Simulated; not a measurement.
Born–Oppenheimer molecular dynamics of CH$_{9}$ClFNSi (14 atoms, charge 0, multiplicity 1). It starts from a rough guess of a transition structure, not a stationary point.

These are results of UHF/STO-3G, not measurements.

- ensemble: NVE (velocity Verlet)
- time step: 0.5 fs
- steps asked: 150
- starting velocities drawn for: 300 K
- seed: 503673

Frames 2.5 fs apart, positions in Å, forces in eV/Å.

Velocities at 45.0 fs (Å/ps):

```
Si -1.71 5.41 -2.16
C -12.58 -7.91 13.04
H -43.95 -25.51 13.83
H -1.79 8.67 -16.53
Cl -2.98 -0.63 0.22
H 31.07 25.75 -51.46
F 3.58 9.16 2.06
H 8.88 -62.64 71.62
N 11.46 -8.89 -10.03
H -22.38 -38.61 -20.21
H 10.57 -4.46 21.16
H -4.12 1.42 21.03
H 71.13 -3.73 2.88
H 26.34 15.74 -44.84
```

```xyz
14
Properties=species:S:1:pos:R:3:forces:R:3 time_fs=45.0 energy_less_start_eV=-1.641 T=1355
Si -1.434 -0.673 0.187 2.11 -1.80 1.09
C -0.586 1.016 1.045 -0.08 -3.66 -2.60
H -1.191 -1.487 -1.067 0.02 2.15 1.13
H -1.976 -1.784 1.003 0.45 1.75 -0.07
Cl -3.159 0.313 -0.489 -1.16 0.46 -0.32
H 1.099 -0.878 -0.212 -2.43 -3.50 3.12
F 0.401 -1.455 0.512 2.41 3.66 -3.58
H 1.772 -0.071 -2.038 0.95 -0.91 2.16
N 2.144 -0.389 -1.068 1.63 1.05 -0.86
H 0.447 0.701 1.245 -0.72 0.54 1.04
H -0.472 1.687 0.193 -0.65 0.58 0.73
H -1.130 1.437 1.910 0.63 -0.40 -1.01
H 2.984 -1.192 -1.289 -3.42 4.70 1.49
H 2.418 0.604 -0.550 0.26 -4.62 -2.33
14
Properties=species:S:1:pos:R:3:forces:R:3 time_fs=47.5 energy_less_start_eV=-2.421 T=1853
Si -1.436 -0.661 0.183 1.39 -0.30 1.38
C -0.618 0.987 1.071 -0.17 -3.19 -3.17
H -1.293 -1.488 -1.006 0.84 1.53 -0.07
H -1.970 -1.718 0.968 -0.02 0.59 1.03
Cl -3.168 0.312 -0.489 -1.29 0.60 -0.37
H 1.104 -0.919 -0.238 -2.25 -2.94 3.68
F 0.414 -1.427 0.511 2.29 3.11 -3.96
H 1.781 -0.225 -1.905 -2.98 1.20 -7.09
N 2.180 -0.412 -1.087 4.64 -2.36 6.84
H 0.379 0.619 1.232 0.37 0.42 1.52
H -0.467 1.695 0.264 -0.67 0.59 0.31
H -1.122 1.427 1.934 0.23 -0.50 -0.44
H 3.047 -1.067 -1.243 -2.66 2.24 0.49
H 2.486 0.516 -0.720 0.28 -0.98 -0.15
14
Properties=species:S:1:pos:R:3:forces:R:3 time_fs=50.0 energy_less_start_eV=-2.119 T=1666
Si -1.435 -0.650 0.182 -0.06 2.79 2.24
C -0.650 0.943 1.081 0.88 -2.32 -3.20
H -1.345 -1.405 -0.955 1.56 -0.18 -2.03
H -1.966 -1.618 0.994 -0.35 -0.80 1.81
Cl -3.179 0.312 -0.489 -1.27 0.61 -0.31
H 1.007 -1.111 -0.086 6.20 2.77 -5.56
F 0.432 -1.389 0.499 -6.07 -2.86 5.50
H 1.687 -0.338 -2.043 2.42 -0.62 2.83
N 2.225 -0.442 -1.088 -11.39 0.59 -2.38
H 0.328 0.565 1.305 0.57 0.56 0.93
H -0.499 1.735 0.354 -0.22 -0.04 -0.04
H -1.103 1.387 1.934 -0.90 -0.41 0.72
H 3.026 -0.858 -1.178 7.87 -6.19 -2.01
H 2.582 0.414 -0.895 0.75 6.10 1.50
14
Properties=species:S:1:pos:R:3:forces:R:3 time_fs=52.5 energy_less_start_eV=-3.059 T=2254
Si -1.434 -0.633 0.186 -0.40 1.07 2.24
C -0.678 0.887 1.076 1.71 0.10 -0.21
H -1.309 -1.323 -1.010 1.29 -0.19 -1.17
H -1.977 -1.554 1.116 0.29 -0.14 0.31
Cl -3.192 0.313 -0.490 -1.23 0.60 -0.25
H 1.176 -1.206 -0.151 -1.07 0.56 1.22
F 0.437 -1.357 0.499 0.78 -0.54 -1.03
H 1.704 -0.474 -2.076 2.60 0.01 2.72
N 2.240 -0.470 -1.095 4.54 2.48 -2.33
H 0.305 0.544 1.430 -0.40 0.74 -0.39
H -0.545 1.771 0.443 0.20 -0.77 -0.19
H -1.133 1.318 1.966 -0.99 -1.03 -0.26
H 3.280 -0.901 -1.205 -4.27 0.03 -0.46
H 2.689 0.563 -1.000 -3.05 -2.92 -0.17
14
Properties=species:S:1:pos:R:3:forces:R:3 time_fs=55.0 energy_less_start_eV=-2.138 T=1679
Si -1.434 -0.615 0.194 0.13 -2.07 0.40
C -0.698 0.832 1.070 1.26 2.29 2.55
H -1.199 -1.247 -1.126 0.32 0.73 1.39
H -1.972 -1.499 1.255 0.77 0.52 -1.43
Cl -3.206 0.315 -0.491 -1.03 0.43 -0.16
H 1.354 -1.235 -0.218 -5.08 0.88 4.03
F 0.440 -1.329 0.500 4.43 -0.57 -3.76
H 1.852 -0.615 -1.983 -1.67 -0.22 -3.93
N 2.268 -0.490 -1.110 9.50 1.47 2.48
H 0.265 0.563 1.534 -0.32 0.24 -1.08
H -0.581 1.766 0.520 0.28 -0.64 -0.44
H -1.220 1.191 1.982 -0.64 -1.03 -1.24
H 3.351 -0.973 -1.262 -5.59 1.70 0.84
H 2.639 0.585 -1.104 -2.36 -3.74 0.33
14
Properties=species:S:1:pos:R:3:forces:R:3 time_fs=57.5 energy_less_start_eV=-3.271 T=2383
Si -1.434 -0.600 0.203 -0.13 -2.13 -1.73
C -0.711 0.788 1.076 0.19 2.74 2.38
H -1.069 -1.134 -1.169 -0.44 0.62 2.17
H -1.924 -1.419 1.317 0.51 -0.14 -1.54
Cl -3.223 0.318 -0.493 -0.59 0.10 0.04
H 1.254 -1.217 -0.066 -0.83 0.82 0.16
F 0.456 -1.302 0.490 0.96 -1.34 0.09
H 1.935 -0.762 -2.047 -1.07 0.62 0.68
N 2.330 -0.505 -1.118 -6.08 -4.20 -1.24
H 0.211 0.597 1.581 0.83 -0.47 -0.38
H -0.601 1.726 0.571 0.01 0.20 -0.63
H -1.346 1.008 1.933 -0.42 0.01 -0.55
H 3.144 -0.965 -1.275 5.90 -2.09 0.53
H 2.464 0.436 -1.192 1.16 5.25 0.03
14
Properties=species:S:1:pos:R:3:forces:R:3 time_fs=60.0 energy_less_start_eV=-2.771 T=2059
Si -1.434 -0.590 0.208 0.34 -0.61 -2.87
C -0.724 0.757 1.093 -0.26 2.97 1.66
H -0.963 -0.987 -1.095 -0.64 -0.26 0.41
H -1.849 -1.353 1.296 -0.40 -1.68 -0.14
Cl -3.241 0.320 -0.494 -0.17 -0.19 0.22
H 1.203 -1.130 0.041 6.55 1.88 -4.54
F 0.470 -1.280 0.483 -5.85 -2.93 4.80
H 1.952 -0.876 -2.098 0.22 1.22 3.17
N 2.373 -0.532 -1.131 -5.07 -1.98 -4.08
H 0.199 0.605 1.605 0.50 -0.60 0.20
H -0.621 1.696 0.587 -0.37 0.41 -0.25
H -1.494 0.826 1.852 0.45 1.22 0.34
H 3.220 -1.055 -1.255 2.84 1.00 0.76
H 2.335 0.496 -1.274 1.85 -0.44 0.32
14
Properties=species:S:1:pos:R:3:forces:R:3 time_fs=62.5 energy_less_start_eV=-1.273 T=1122
Si -1.433 -0.581 0.208 1.00 -0.27 -1.46
C -0.738 0.742 1.119 -0.59 3.22 1.65
H -0.891 -0.855 -1.004 -0.25 -0.94 -2.50
H -1.796 -1.381 1.260 -0.89 -2.06 0.26
Cl -3.259 0.323 -0.495 0.08 -0.38 0.31
H 1.429 -0.966 -0.062 -5.18 -1.39 2.16
F 0.471 -1.266 0.488 5.86 0.20 -2.15
H 1.969 -0.930 -1.994 -1.00 -0.81 -1.55
N 2.393 -0.568 -1.158 4.19 1.07 0.83
H 0.210 0.579 1.636 -0.91 -0.24 -0.01
H -0.662 1.685 0.589 -0.37 -0.03 0.40
H -1.613 0.716 1.789 1.62 2.02 0.86
H 3.483 -1.113 -1.202 -5.34 4.16 0.35
H 2.313 0.562 -1.337 1.79 -4.55 0.86
14
Properties=species:S:1:pos:R:3:forces:R:3 time_fs=65.0 energy_less_start_eV=-2.682 T=2012
Si -1.430 -0.573 0.204 0.69 -1.75 -1.18
C -0.755 0.742 1.153 -1.19 2.47 0.89
H -0.839 -0.774 -1.039 -0.68 -0.63 -1.41
H -1.790 -1.522 1.230 -0.28 -0.33 -1.29
Cl -3.276 0.325 -0.496 0.36 -0.54 0.43
H 1.394 -0.874 -0.060 -4.63 -2.21 2.31
F 0.488 -1.252 0.487 5.49 0.85 -2.23
H 1.937 -1.023 -1.956 0.06 -0.79 -1.17
N 2.429 -0.600 -1.183 2.12 -1.20 2.21
H 0.176 0.539 1.668 -0.61 0.14 0.17
H -0.722 1.677 0.612 0.14 0.12 0.41
H -1.643 0.721 1.778 1.18 1.79 1.53
H 3.467 -0.947 -1.129 -3.24 1.15 -0.50
H 2.394 0.398 -1.356 0.56 0.95 -0.20
14
Properties=species:S:1:pos:R:3:forces:R:3 time_fs=67.5 energy_less_start_eV=-1.958 T=1567
Si -1.426 -0.569 0.197 -0.14 -2.37 -2.41
C -0.777 0.754 1.192 -1.78 1.36 0.43
H -0.828 -0.731 -1.152 -1.14 -0.22 1.28
H -1.801 -1.683 1.129 0.29 1.15 -1.84
Cl -3.293 0.326 -0.496 0.63 -0.66 0.56
H 1.142 -0.881 0.042 8.71 4.49 -6.17
F 0.519 -1.237 0.482 -7.85 -5.58 6.30
H 1.917 -1.154 -1.977 2.91 1.20 1.79
N 2.466 -0.638 -1.199 -11.42 -1.76 -1.01
H 0.112 0.507 1.712 0.71 0.33 0.43
H -0.773 1.677 0.657 0.79 0.60 -0.11
H -1.607 0.830 1.856 0.10 0.79 1.44
H 3.354 -0.736 -1.072 9.76 -3.92 0.71
H 2.502 0.302 -1.392 -1.57 4.57 -1.40
14
Properties=species:S:1:pos:R:3:forces:R:3 time_fs=70.0 energy_less_start_eV=-3.054 T=2255
Si -1.422 -0.569 0.186 -0.25 -1.50 -2.46
C -0.809 0.774 1.234 -1.70 1.38 2.07
H -0.881 -0.702 -1.200 -0.68 0.00 1.70
H -1.798 -1.784 0.924 0.17 1.06 -0.90
Cl -3.310 0.325 -0.495 0.65 -0.65 0.60
H 1.206 -0.728 -0.090 -1.29 -2.29 1.65
F 0.537 -1.233 0.489 1.78 1.42 -1.71
H 2.044 -1.235 -1.930 0.79 -0.99 -2.13
N 2.472 -0.679 -1.216 4.87 7.38 3.50
H 0.081 0.494 1.776 0.43 0.58 -0.41
H -0.778 1.708 0.698 1.02 0.07 -0.15
H -1.557 0.986 2.010 0.35 -0.40 -0.42
H 3.591 -0.714 -1.007 -4.56 -2.03 -1.40
H 2.528 0.408 -1.495 -1.58 -4.04 0.07
14
Properties=species:S:1:pos:R:3:forces:R:3 time_fs=72.5 energy_less_start_eV=-2.768 T=2079
Si -1.418 -0.572 0.170 -0.46 0.89 -0.60
C -0.848 0.801 1.285 0.03 1.54 2.36
H -0.970 -0.674 -1.159 0.62 0.12 -0.35
H -1.787 -1.828 0.669 -0.32 -0.39 0.55
Cl -3.325 0.324 -0.493 0.57 -0.60 0.61
H 1.290 -0.650 -0.196 -3.38 -4.56 3.97
F 0.555 -1.229 0.494 3.37 3.79 -4.21
H 2.233 -1.356 -1.976 0.39 0.37 -0.27
N 2.492 -0.695 -1.221 4.56 2.87 1.05
H 0.073 0.515 1.816 -0.23 0.47 -0.99
H -0.727 1.742 0.731 0.51 -0.81 0.11
H -1.489 1.119 2.144 -0.09 -1.09 -1.49
H 3.635 -0.814 -1.010 -5.41 0.00 -0.88
H 2.467 0.323 -1.601 -0.17 -2.61 0.15
```

Of the whole run (75 fs, mean temperature of the second half 1922 K): The conserved energy stayed within 4.2 meV per atom of its start (net change -2.3 meV per atom), so there is no drift, though single steps change it by up to 46 meV in the whole system, a sign of fast motions only just resolved. The system heated up, since it started high on the potential surface and ran downhill. A run of 0.075 ps of so small a system gives no equilibrium averages. The orbitals stay closed-shell, which can raise the energy where a bond breaks towards radicals; this wasn't checked here. Limits of this set-up: minimal basis.

Run time: 5.1 min on 1 CPU thread of a shared host.
